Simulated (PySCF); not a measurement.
Species: C3H8ClGeNSi.
Cartesian coordinates in Å at the GFN2-xTB level; atoms count from 1:
```xyz
15
C3H8ClGeNSi angstrom
C     -0.206   -1.336    1.033
C     -0.606   -0.470   -0.160
Si    -1.384    1.182    0.388
Cl    -1.783    2.220   -1.291
Ge     0.975   -0.155   -1.324
C      2.277    0.806   -0.298
N      3.042    1.368    0.342
H      0.204   -2.291    0.703
H      0.554   -0.835    1.633
H     -1.063   -1.536    1.673
H     -1.339   -1.015   -0.763
H     -0.449    1.947    1.208
H     -2.637    0.919    1.093
H      1.664   -1.448   -1.691
H      0.746    0.652   -2.566
```

The closed-shell SCF was solved with PySCF and density fitting under several settings on one GFN2-xTB geometry (grid level 2 and gas phase unless stated).

```
                                                        settings  basis functions  SCF cycles      E (Eh)  HOMO (eV)  LUMO (eV)  dipole (D)
                                                   PBE0/pcSseg-1              197          13  -2999.6009      -8.65      -0.38        4.20
                                                  PBE0/def2-SVPD              233          12  -2999.2623      -8.60      -0.46        4.23
PW91/def2-SVPD, fitting basis def2-qzvpp-jkfit, start guess vsap              233          16  -3000.0474      -7.44      -1.43        4.17
                                 X3LYP/cc-pVDZ, start guess vsap              159          14  -3000.3837      -8.25      -0.22        4.01
              PBE0/def2-SVPD, fitting basis def2-universal-jkfit              233          10  -2999.2623      -8.60      -0.46        4.23
                                 PBE0/def2-SVPD, IEF-PCM acetone              233          12  -2999.2717      -8.25      -0.37        5.59
```

Problem. Estimate the row for these settings: B3LYP/cc-pVDZ, start guess vsap.

Solution. 
```csv
settings,basis functions,SCF cycles,E (Eh),HOMO (eV),LUMO (eV),dipole (D)
"B3LYP/cc-pVDZ, start guess vsap",159,14,-3000.6623,-8.21,-0.32,4.01
```

Problem. Over all rows, what range does the HOMO–LUMO gap span?

Solution. From 6.01 eV (PW91/def2-SVPD, fitting basis def2-qzvpp-jkfit, start guess vsap) to 8.27 eV (PBE0/pcSseg-1). The functional of the narrowest has no exact exchange, that of the widest 25 % exact exchange.

Problem. And the dipole moment?

Solution. From 4.01 D to 5.59 D; the largest is 1.39 times the smallest, and the median is 4.20 D.

Problem. Compare two rows with the functional PBE0: PBE0/pcSseg-1 and PBE0/def2-SVPD, fitting basis def2-universal-jkfit. Which energy is lower, and by how much?

Solution. PBE0/pcSseg-1 (197 functions) lies 0.3386 Eh or 212 kcal/mol below PBE0/def2-SVPD, fitting basis def2-universal-jkfit (233 functions). The smaller set gives the lower energy; the two sets aren't nested, so the variational bound doesn't order them by size.

Cycle counts include a coarse-grid stage where the run had one. Geometry: GFN2-xTB, one conformer.

Wall times with 15 atoms in the input: PBE0/pcSseg-1 NMR shielding, 50 s; TDDFT PBE0/def2-SVPD (2 runs), 55 to 61 s each; B3LYP/cc-pVDZ indirect spin-spin coupling, 59 s; PBE0/def2-SVPD NMR shielding, 2 min; X3LYP/cc-pVDZ indirect spin-spin coupling, 2 min; TDDFT PW91/def2-SVPD, 3.3 min. They ran on one thread of Intel Xeon Platinum 8488C (where recorded). Each time covers all that its run computed. Some hosts were shared with other jobs, which can slow a run.
